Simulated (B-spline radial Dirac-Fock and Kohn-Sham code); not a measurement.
Calculated with an atomic code on a B-spline grid, using Dirac-Fock densities.

Question: This computed X-ray form factor belongs to an atom or ion in its tabulated ground configuration. Which?

```
sin θ/λ (Å⁻¹)     f₀
         0.15  5.991
          0.2  5.984
         0.35  5.952
          0.6  5.860
          0.8  5.754
            1  5.622
          1.4  5.292
            3  3.606
          3.5  3.121
```

Answer: I⁴⁷⁺, with 6 electrons in [He] 2s2 2p2. f₀ tends to the number of electrons as s goes to zero, which the first rows give only roughly, and the rate of fall reflects the nuclear charge, 53.

Question: This computed X-ray form factor belongs to an atom or ion in its tabulated ground configuration. Which?

```
sin θ/λ (Å⁻¹)      f₀
          0.1  41.898
         0.25  41.368
          0.3  41.095
          0.4  40.413
          1.6  25.412
            2  21.055
          2.5  17.219
          3.5  12.716
            6   6.320
```

Answer: Rf⁶²⁺, with 42 electrons in [Kr] 4d6. f₀ tends to the number of electrons as s goes to zero, which the first rows give only roughly, and the rate of fall reflects the nuclear charge, 104.

Question: This computed X-ray form factor belongs to an atom or ion in its tabulated ground configuration. Which?

```
sin θ/λ (Å⁻¹)      f₀
         0.05  88.516
          0.1  87.103
          0.2  81.990
          0.3  75.037
          0.4  67.672
            1  39.219
          1.1  36.530
          1.6  26.202
            5   7.573
```

Answer: Fm¹¹⁺, with 89 electrons in [Xe] 4f14 5d10 5f7 6s2 6p2. f₀ tends to the number of electrons as s goes to zero, which the first rows give only roughly, and the rate of fall reflects the nuclear charge, 100.
